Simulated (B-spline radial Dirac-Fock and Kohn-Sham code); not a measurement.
**Auger decay of the N1 hole in Bk²⁺**

System: Bk²⁺ in the configuration 1s2 2s2 2p6 3s2 3p6 3d10 4s2 4p6 4d10 4f14 5s2 5p6 5d10 5f9 6s2 6p6, inside a Watson sphere of charge -2 and radius 2.7 Å (a model of the Madelung potential; inside it an electron's potential energy is raised by 10.7 eV).

Level of theory: a relativistic independent-particle model: LDA orbitals of the hole state, radiative multipoles to third order, Auger rates from the Coulomb interaction with a continuum orbital, Dirac-Fock energies; a radial B-spline solver. Kinetic energies are configuration averages from the vacuum level; the two-hole energies are estimated from single-hole states.

| transition | kinetic energy (eV) | width (meV) | share (%) |
| --- | --- | --- | --- |
| N1-N2O4 | 22.74 | 1410 | 9.2 |
| N1-N2O5 | 34.53 | 2150 | 14.0 |
| N1-N3O1 | 62.90 | 795 | 5.2 |
| N1-N3O2 | 140.2 | 985 | 6.4 |
| N1-N2O6 | 159.0 | 571 | 3.7 |
| N1-N2O7 | 160.6 | 623 | 4.1 |
| N1-N3O3 | 220.3 | 783 | 5.1 |
| N1-N3O4 | 336.3 | 662 | 4.3 |
| N1-N3O5 | 348.5 | 820 | 5.3 |
| N1-N7O1 | 819.3 | 521 | 3.4 |

Coster-Kronig rates are the weakest part of this model and often come out 1.5 to 2.5 times too large. The listed channels hold 61 % of the non-radiative rate. Summed by principal shells, of 15.3 eV in all: NNO 80.4 %, NNP 8.7 %, NNN 7.4 %, NOO 3.0 %, NOP 0.5 %.

Values without a named source are computed, but for edge energies of neutral atoms, which are taken from tables.
